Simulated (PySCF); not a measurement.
Compound: C₆H₁₁O₂P.
Cartesian coordinates in Å at the PBE0-D3(BJ)/def2-SVP level; atoms count from 1:
```
atom  x, y, z in Å
C1     2.5236   -0.1557    0.1148
P2     0.9050   -0.1631   -0.6974
O3     0.9389   -0.3493   -2.1850
C4     0.0421    1.3633   -0.1880
C5    -1.4149    1.2862   -0.6579
C6    -2.1714    0.0977   -0.0882
O7    -3.2131    0.2370    0.5048
C8    -1.5695   -1.2767   -0.3304
C9    -0.1222   -1.4077    0.1575
H10    3.0243   -1.1136   -0.0892
H11    3.1291    0.6504   -0.3242
H12    2.4392   -0.0048    1.2007
H13    0.5533    2.2211   -0.6530
H14    0.1035    1.4856    0.9064
H15   -1.9743    2.1939   -0.3923
H16   -1.4154    1.1850   -1.7576
H17   -1.5803   -1.4547   -1.4202
H18   -2.2255   -2.0171    0.1479
H19    0.2763   -2.4064   -0.0804
H20   -0.0536   -1.2680    1.2496
```

Level: PBE0/pcSseg-1 in PySCF, non-relativistic, on one gas-phase PBE0-D3(BJ)/def2-SVP geometry that isn't relaxed in the solvent. The solvent is an IEF-PCM continuum (Bondi radii, 1.10 Å for H, scaled by 1.2). Only the electrostatic response of the medium enters.

Gas phase at PBE0/pcSseg-1: HOMO -7.30 eV, LUMO -0.72 eV, dipole 3.77 D.

Question: What does the continuum do to the energy, the frontier levels and the dipole at PBE0/pcSseg-1 in benzene and dimethylsulfoxide?

Answer: 
```csv
solvent,ε,E(solvent) − E(gas) (kJ/mol),polarisation term (kJ/mol),distortion of the solute (kJ/mol),HOMO (eV),LUMO (eV),dipole (D)
benzene,2.271,-25.87,-27.97,2.10,-7.30,-0.67,4.33
dimethylsulfoxide,46.83,-56.77,-67.65,10.88,-7.34,-0.65,5.12
```

Polarisation term: ½ Σ q·V over the induced surface charges. Distortion: the rise of the solute's own energy as its density leaves the gas-phase optimum. From benzene to dimethylsulfoxide the lowering changes by a factor 2.19, Onsager's factor (ε − 1)/(2ε + 1) by 2.11 and ε itself by 20.6.

Question: Which radius a makes the point-dipole formula ΔE = −[(ε − 1)/(2ε + 1)]·μ²/a³ give the value in dimethylsulfoxide, with the gas-phase dipole?

Answer: μ = 1.482 au and |ΔE| = 0.02162 Eh give a = 1.94 Å; the farthest nucleus lies 3.30 Å from the centroid of the nuclei, so such a sphere wouldn't even hold the nuclei. The formula assumes a rigid point dipole at the centre of a sphere.

Question: Give the dipole vector in the frame of the coordinates (D, pointing from negative to positive charge), gas and dimethylsulfoxide.

Answer: Gas (2.64, 0.16, 2.68), solvent (3.47, 0.25, 3.76). Its length changes by +36 % and its direction by 2°.

Question: Which IAO charges (PBE0/pcSseg-1) respond most in benzene (means over atoms taken as equivalent)?

Answer: 
```json
{"atoms": "O3", "environment": "phosphoryl oxygen", "gas (e)": "-0.931", "solvent (e)": "-0.959", "change": "-0.028"}
{"atoms": "O7", "environment": "ketone oxygen", "gas (e)": "-0.404", "solvent (e)": "-0.426", "change": "-0.022"}
{"atoms": "C6", "environment": "ketone carbonyl carbon", "gas (e)": "+0.387", "solvent (e)": "+0.395", "change": "+0.008"}
{"atoms": "H14/H20", "environment": "methylene hydrogen", "gas (e)": "+0.146", "solvent (e)": "+0.153", "change": "+0.007"}
{"atoms": "H13/H19", "environment": "methylene hydrogen", "gas (e)": "+0.162", "solvent (e)": "+0.166", "change": "+0.004"}
{"atoms": "H10/H11/H12", "environment": "methyl hydrogen", "gas (e)": "+0.167", "solvent (e)": "+0.171", "change": "+0.004"}
{"atoms": "P2", "environment": "phosphoryl phosphorus", "gas (e)": "+1.516", "solvent (e)": "+1.519", "change": "+0.003"}
{"atoms": "H16/H17", "environment": "methylene hydrogen", "gas (e)": "+0.168", "solvent (e)": "+0.170", "change": "+0.002"}
{"atoms": "H15/H18", "environment": "methylene hydrogen", "gas (e)": "+0.161", "solvent (e)": "+0.162", "change": "+0.001"}
{"atoms": "C4/C9", "environment": "sp3 carbon bound to phosphorus", "gas (e)": "-0.517", "solvent (e)": "-0.516", "change": "+0.001"}
{"atoms": "C5/C8", "environment": "sp3 carbon next to a carbonyl", "gas (e)": "-0.312", "solvent (e)": "-0.313", "change": "-0.001"}
{"atoms": "C1", "environment": "sp3 carbon bound to phosphorus", "gas (e)": "-0.685", "solvent (e)": "-0.685", "change": "0.000"}
```

Question: Which Mayer bond orders change most in benzene?

Answer: 
```csv
bond,length (Å),gas,solvent,change
P2–O3,1.500,1.824,1.781,-0.043
C6–O7,1.207,2.038,2.016,-0.022
C1–P2,1.811,0.981,0.995,+0.014
C9–P2,1.826,0.897,0.906,+0.009
P2–C4,1.826,0.898,0.906,+0.008
C5–C6,1.520,0.971,0.976,+0.005
C6–C8,1.520,0.971,0.976,+0.005
C1–H10,1.100,0.943,0.940,-0.003
```

Question: How do the nuclear quadrupole coupling constants eQVzz/h respond in benzene?

Answer: 
| nucleus | Q (barn) | gas (MHz) | solvent (MHz) | η gas | η solvent |
| --- | --- | --- | --- | --- | --- |
| 17O at O3 | -0.0256 | -5.81 | -5.78 | 0.02 | 0.01 |
| 17O at O7 | -0.0256 | 12.49 | 12.28 | 0.52 | 0.48 |

The run took 39 s of wall time on one thread of an Arm Neoverse V1, on a shared host, and the process peaked at 1.3 GiB of memory. This is the whole shielding run at PBE0/pcSseg-1 in dimethylsulfoxide, SCF included.
